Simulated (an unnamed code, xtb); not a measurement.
One start relaxed at several levels (xtb for GFN2-xTB, else the unnamed code in def2-TZVP; the unnamed code runs restricted): TiCl2(OH)2, start shape: tetrahedral.

```xyz
7

Ti     0.1244     0.4134     0.1789
Cl     0.9678     2.2013     2.0608
Cl    -0.2926     1.7106    -2.1860
O     -1.8850    -0.5858     0.8907
H     -2.4834    -0.8567     0.1770
O      1.7658    -1.2482    -0.1162
H      1.8030    -1.6344    -1.0053
```
Charge 0, spin multiplicity 1.

The start has about Cs symmetry, which a relaxation tends to keep; saddle points are then followed down their imaginary modes, and whether a run stops on one can hang on numerical noise. Bonds are judged by distance (1.2 times the sum of covalent radii, 1.32 for bridging hydrogen, 1.5 where pieces are held stiffly; atoms across a flat four-ring of two O, N, S or halogen bridges, and doubly bridged s-block atoms, are not joined).

```
level            first stationary point  lowering from it (kcal/mol)                                                   final structure  point group  Cl–Ti bonds (Å)  O–Ti bonds (Å)   O–H bonds (Å)  lowest mode (cm⁻¹)  rough cost (core-s, shared machine)
--------  -----------------------------  ---------------------------  ----------------------------------------------------------------  -----------  ---------------  --------------  --------------  ------------------  -----------------------------------
GFN2-xTB                        minimum                          0.0  same bonds, four-coordinate with largest angles of 123° and 108°          C2v            2.140  1.679 to 1.680           0.959                 128                                    -
PBE       first-order saddle, 199i cm⁻¹                          0.9                                           same bonds, tetrahedral           Cs            2.216  1.783 to 1.794  0.969 to 0.971                  86                                  800
PBE0      first-order saddle, 183i cm⁻¹                          0.8                                           same bonds, tetrahedral           Cs            2.200  1.760 to 1.769  0.958 to 0.959                  99                                 1000
```
